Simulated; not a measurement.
Values are calculated unless marked as measured or tabulated.
Problem. Spin polarisation of the 4f12 shell in Er2+. Start: [Xe] 4f(up 6, down 6); electrons of 4f are moved from spin down to spin up, other shells keep equal spins. Code: a radial shooting solver on a logarithmic mesh with Libxc functionals. Model: scalar-relativistic Kohn-Sham, LDA (Slater exchange, Perdew-Wang correlation), spin-polarised, spherical densities, point nucleus. Estimate the energy gained and the exchange splitting at a moment of 2 Bohr magnetons.

Solution. At moment 2 the spin-polarisation energy is -0.726 eV and the 4f exchange splitting 1.451 eV, that is 0.726 eV per Bohr magneton; E = -I m^2/4 would give I = 0.726 eV.

Cost: of two timed runs behind this, the shorter took 0.38 s of wall time and the longer 0.4 s, on one thread (processor not recorded).
